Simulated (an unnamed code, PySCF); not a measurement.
C₂H₉ClSi₃, SMILES C[Si@@H]1C[SiH2][Si@@H]1Cl. Atoms are numbered in the order given.

```xyz
15

C     -2.2278    -1.0375     0.5636
Si    -1.3252    -0.3736    -0.9480
C      0.0161    -1.5953    -1.5544
Si     1.4378    -1.0902    -0.3802
Si     0.4205     1.0388    -0.2158
Cl     0.2281     1.9336     1.6634
H     -1.5130    -1.3415     1.3449
H     -2.8836    -0.2645     0.9944
H     -2.8484    -1.9112     0.3055
H     -2.2968     0.0582    -2.0030
H      0.3037    -1.3344    -2.5896
H     -0.2623    -2.6630    -1.5453
H      1.3334    -1.8174     0.9234
H      2.8206    -1.2704    -0.9232
H      0.9401     2.0663    -1.1698
```
Charge 0, spin multiplicity 1.

Coordinates come from a r2SCAN-D4/def2-SVP optimisation. The structure was generated by enumeration; whether it is a known compound was not checked.

Two levels are set side by side: PBE-D3(BJ)/def2-SVP (unnamed code) and r2SCAN-D4/def2-SVP (unnamed code). Each level has its own optimised geometry; the coordinates shown are those of the second. Frequencies come from the Hessian of PySCF at each geometry. Differences are taken from unrounded values.

```
quantity                            r2SCAN-D4  PBE-D3(BJ)  PBE-D3(BJ) minus r2SCAN-D4
----------------------------------  ---------  ----------  --------------------------
mean bond length (Å)                    1.602       1.610                       0.008
bond C1–Si2 (Å)                         1.882       1.892                       0.010
bond Si2–C3 (Å)                         1.913       1.923                       0.010
bond Si2–Si5 (Å)                        2.362       2.368                       0.006
bond C3–Si4 (Å)                         1.912       1.922                       0.010
bond Si4–Si5 (Å)                        2.365       2.372                       0.007
bond Si5–Cl6 (Å)                        2.090       2.098                       0.008
bond C1–H7 (Å)                          1.102       1.109                       0.007
bond C1–H8 (Å)                          1.101       1.108                       0.007
bond C1–H9 (Å)                          1.102       1.109                       0.007
bond Si2–H10 (Å)                        1.498       1.509                       0.011
bond C3–H11 (Å)                         1.106       1.112                       0.006
bond C3–H12 (Å)                         1.103       1.109                       0.006
bond Si4–H13 (Å)                        1.496       1.507                       0.010
bond Si4–H14 (Å)                        1.496       1.507                       0.011
bond Si5–H15 (Å)                        1.495       1.507                       0.011
highest harmonic wavenumber (cm⁻¹)       3145        3082                         -63
mean harmonic wavenumber (cm⁻¹)          1124        1095                         -29
zero-point energy (kcal/mol)            62.65       61.06                       -1.59
```
